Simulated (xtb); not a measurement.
C₇H₇, charge +1, singlet, from a rough starting geometry (a state made from the parent by changing its charge); GFN2-xTB (xtb).

The xtb input:
```
$ xtb mol.xyz --gfn 2 --chrg 1 --opt vtight --json

# file mol.xyz
14

C      2.22998764    -0.04588648     0.25305317
C      0.84470103    -0.09435967     0.08420472
C      0.01446749    -1.10306926    -0.09626006
C     -1.30920650    -1.42888168    -0.21945930
C     -2.01263184    -0.26624916    -0.25414285
C     -1.39581421     0.94695270    -0.07788940
C     -0.06069561     0.99707298     0.04665378
H      2.51890804    -0.35773964     1.29593205
H      2.81115343    -0.73413446    -0.40116629
H      2.60001419     0.97220043     0.07089136
H     -1.71897044    -2.43336003    -0.45842282
H     -3.14049742    -0.35078546    -0.40387733
H     -2.03194335     1.90614214    -0.02242800
H      0.44451385     1.92954303     0.26990168
```

What does xtb print? Leave out banner, timings and long lists.


```
   ID    Z sym.   atoms
    1    6 C      1-7
    2    1 H      8-14

           -------------------------------------------------
          |                Calculation Setup                |
           -------------------------------------------------

           -------------------------------------------------
          |                 G F N 2 - x T B                 |
           -------------------------------------------------

          ...................................................
          :                      SETUP                      :
          :.................................................:
          :  # basis functions                  35          :
          :  # atomic orbitals                  35          :
          :  # shells                           21          :
          :  # electrons                        34          :
          :  max. iterations                   250          :
          :  Hamiltonian                  GFN2-xTB          :
          :  restarted?                      false          :
          :  GBSA solvation                  false          :
          :  PC potential                    false          :
          :  electronic temp.          300.0000000     K    :
          :  accuracy                    1.0000000          :
          :  -> integral cutoff          0.2500000E+02      :
          :  -> integral neglect         0.1000000E-07      :
          :  -> SCF convergence          0.1000000E-05 Eh   :
          :  -> wf. convergence          0.1000000E-03 e    :
          :  Broyden damping             0.4000000          :
          :  net charge                          1          :
          :  unpaired electrons                  0          :
          ...................................................

 iter      E             dE          RMSdq      gap      omega  full diag
   1    -18.3124087 -0.183124E+02  0.554E+00    2.83       0.0  T
   2    -18.3228301 -0.104215E-01  0.333E+00    1.58       1.0  T
   3    -18.2611993  0.616308E-01  0.274E+00    3.00       1.0  T
   4    -18.3659495 -0.104750E+00  0.299E-01    2.01       1.0  T
   5    -18.3661669 -0.217436E-03  0.177E-01    2.03       1.0  T
   6    -18.3666602 -0.493339E-03  0.594E-02    2.03       1.0  T
   7    -18.3666764 -0.161863E-04  0.295E-02    2.03       1.0  T
   8    -18.3666806 -0.414100E-05  0.893E-03    2.03       3.0  T
   9    -18.3666810 -0.409377E-06  0.265E-03    2.03      10.1  T
  10    -18.3666810 -0.401414E-09  0.115E-03    2.03      23.2  T
  11    -18.3666810 -0.137459E-07  0.359E-04    2.03      74.4  T
  12    -18.3666810 -0.298041E-09  0.163E-04    2.03     163.7  T

   *** convergence criteria satisfied after 12 iterations ***

         :::::::::::::::::::::::::::::::::::::::::::::::::::::
         ::                     SUMMARY                     ::
         :::::::::::::::::::::::::::::::::::::::::::::::::::::
         :: total energy             -17.993816253604 Eh    ::
         :: gradient norm              0.155088133785 Eh/a0 ::
         :: HOMO-LUMO gap              2.032145228919 eV    ::
         ::.................................................::
         :: SCC energy               -18.366670829260 Eh    ::
         :: -> isotropic ES            0.095406774156 Eh    ::
         :: -> anisotropic ES         -0.018392155677 Eh    ::
         :: -> anisotropic XC          0.018326372203 Eh    ::
         :: -> dispersion             -0.008416270784 Eh    ::
         :: repulsion energy           0.372854575656 Eh    ::
         :: add. restraining           0.000000000000 Eh    ::
         :: total charge               1.000000000000 e     ::
         :::::::::::::::::::::::::::::::::::::::::::::::::::::

      -----------------------------------------------------------
     |                   =====================                   |
     |                        A N C O P T                        |
     |                   =====================                   |
     |               Approximate Normal Coordinate               |
     |                Rational Function Optimizer                |
      -----------------------------------------------------------
      -----------------------------------------------------------
     |                   =====================                   |
     |                        A N C O P T                        |
     |                   =====================                   |
     |               Approximate Normal Coordinate               |
     |                Rational Function Optimizer                |
      -----------------------------------------------------------

          ...................................................
          :                      SETUP                      :
          :.................................................:
          :   optimization level         verytight          :
          :   max. optcycles                   280          :
          :   ANC micro-cycles                  20          :
          :   degrees of freedom                36          :
          :.................................................:
          :   RF solver                   davidson          :
          :   write xtbopt.log                true          :
          :   linear?                        false          :
          :   energy convergence         0.1000000E-06 Eh   :
          :   grad. convergence          0.2000000E-03 Eh/α :
          :   maxmium RF displ.          1.0000000          :
          :   Hlow (freq-cutoff)         0.1000000E-01      :
          :   Hmax (freq-cutoff)         5.0000000          :
          :   S6 in model hess.         20.0000000          :
          ...................................................

generating ANC from exact Hessian ...
Using Lindh-Hessian (1995)
 Shifting diagonal of input Hessian by    1.5100510544944473E-003
 Lowest  eigenvalues of input Hessian
[...]
 * total energy  :   -18.0115465 Eh     change       -0.4875696E-06 Eh
 * total energy  :   -18.0115470 Eh     change       -0.4839037E-06 Eh
 * total energy  :   -18.0115474 Eh     change       -0.4763267E-06 Eh
 * total energy  :   -18.0115479 Eh     change       -0.4678345E-06 Eh
 * total energy  :   -18.0115484 Eh     change       -0.4577512E-06 Eh
 * total energy  :   -18.0115488 Eh     change       -0.4499846E-06 Eh
 * total energy  :   -18.0115493 Eh     change       -0.4416708E-06 Eh
 * total energy  :   -18.0115497 Eh     change       -0.4352924E-06 Eh
 * total energy  :   -18.0115501 Eh     change       -0.4295219E-06 Eh
 * total energy  :   -18.0115506 Eh     change       -0.4263019E-06 Eh
 * total energy  :   -18.0115510 Eh     change       -0.4259684E-06 Eh
 * total energy  :   -18.0115511 Eh     change       -0.8408347E-07 Eh
   *** GEOMETRY OPTIMIZATION CONVERGED AFTER 44 ITERATIONS ***
         :: total energy             -18.011551068146 Eh    ::
[...]
         :::::::::::::::::::::::::::::::::::::::::::::::::::::

           -------------------------------------------------
          |                Property Printout                |
           -------------------------------------------------

    * Orbital Energies and Occupations

         #    Occupation            Energy/Eh            Energy/eV
      -------------------------------------------------------------
         1        2.0000           -0.8842398             -24.0614
       ...           ...                  ...                  ...
         5        2.0000           -0.7898539             -21.4930
         6        2.0000           -0.7721454             -21.0111
         7        2.0000           -0.7316943             -19.9104
         8        2.0000           -0.7195314             -19.5794
         9        2.0000           -0.7190420             -19.5661
        10        2.0000           -0.6968076             -18.9611
        11        2.0000           -0.6824520             -18.5705
        12        2.0000           -0.6623034             -18.0222
        13        2.0000           -0.6615795             -18.0025
        14        2.0000           -0.6423190             -17.4784
        15        2.0000           -0.6375478             -17.3486
        16        2.0000           -0.6313491             -17.1799
        17        2.0000           -0.6081469             -16.5485 (HOMO)
        18                         -0.5378672             -14.6361 (LUMO)
        19                         -0.4514051             -12.2834
        20                         -0.4295369             -11.6883
        21                         -0.3094997              -8.4219
        22                         -0.1079925              -2.9386
        23                         -0.0732610              -1.9935
        24                         -0.0541045              -1.4723
        25                         -0.0339909              -0.9249
        26                          0.0067698               0.1842
        27                          0.0314469               0.8557
        28                          0.0494736               1.3462
       ...                                ...                  ...
        35                          0.5991740              16.3044
      -------------------------------------------------------------
                  HL-Gap            0.0702797 Eh            1.9124 eV
             Fermi-level           -0.5730071 Eh          -15.5923 eV

     #   Z          covCN         q      C6AA      α(0)
     1   6 C        3.755    -0.123    22.906     6.824
     2   6 C        2.947     0.086    26.089     8.377
     3   6 C        2.247     0.117    27.321     8.469
     4   6 C        2.907     0.009    27.812     8.647
     5   6 C        3.002     0.008    27.837     8.655
     6   6 C        2.910    -0.015    28.379     8.735
     7   6 C        3.084    -0.002    27.992     8.673
     8   1 H        0.924     0.119     1.622     1.992
     9   1 H        0.925     0.116     1.645     2.006
    10   1 H        0.925     0.105     1.743     2.064
    11   1 H        0.926     0.168     1.278     1.768
    12   1 H        0.926     0.134     1.504     1.918
    13   1 H        0.925     0.136     1.492     1.910
    14   1 H        0.925     0.142     1.443     1.879

 Mol. C6AA /au·bohr⁶  :       2017.207773
 Mol. C8AA /au·bohr⁸  :      50668.959436
 Mol. α(0) /au        :         71.917626

Wiberg/Mayer (AO) data.
largest (>0.10) Wiberg bond orders for each atom

 ---------------------------------------------------------------------------
     #   Z sym  total        # sym  WBO       # sym  WBO       # sym  WBO
 ---------------------------------------------------------------------------
     1   6 C    3.967 --     2 C    1.030    10 H    0.972     9 H    0.943
                             8 H    0.936
     2   6 C    3.969 --     3 C    1.582     7 C    1.163     1 C    1.030
                             5 C    0.135
     3   6 C    3.744 --     4 C    1.613     2 C    1.582     7 C    0.152
                             5 C    0.106
     4   6 C    3.973 --     3 C    1.613     5 C    1.275    11 H    0.903
                             7 C    0.140
     5   6 C    3.960 --     6 C    1.445     4 C    1.275    12 H    0.934
                             2 C    0.135     3 C    0.106
     6   6 C    3.985 --     7 C    1.500     5 C    1.445    13 H    0.926
     7   6 C    3.953 --     6 C    1.500     2 C    1.163    14 H    0.913
                             3 C    0.152     4 C    0.140
     8   1 H    0.986 --     1 C    0.936
     9   1 H    0.986 --     1 C    0.943
    10   1 H    0.989 --     1 C    0.972
    11   1 H    0.972 --     4 C    0.903
    12   1 H    0.982 --     5 C    0.934
    13   1 H    0.982 --     6 C    0.926
    14   1 H    0.980 --     7 C    0.913
 ---------------------------------------------------------------------------

Topologies differ in total number of bonds
Writing topology from bond orders to xtbtopo.mol

molecular dipole:
                 x           y           z       tot (Debye)
 q only:       -0.441      -0.216      -0.043
   full:       -0.434      -0.411      -0.054       1.524
molecular quadrupole (traceless):
                xx          xy          yy          xz          yz          zz
 q only:       10.419       2.435       0.375       2.813       1.093     -10.794
  q+dip:       11.112       3.751       2.623       3.364       1.617     -13.735
   full:        9.484       2.504       1.861       2.791       1.244     -11.346

optimized geometry written to: xtbopt.xyz

           -------------------------------------------------
          | TOTAL ENERGY              -18.011551068146 Eh   |
          | GRADIENT NORM               0.000036144707 Eh/α |
          | HOMO-LUMO GAP               1.912408984822 eV   |
           -------------------------------------------------

normal termination of xtb
```
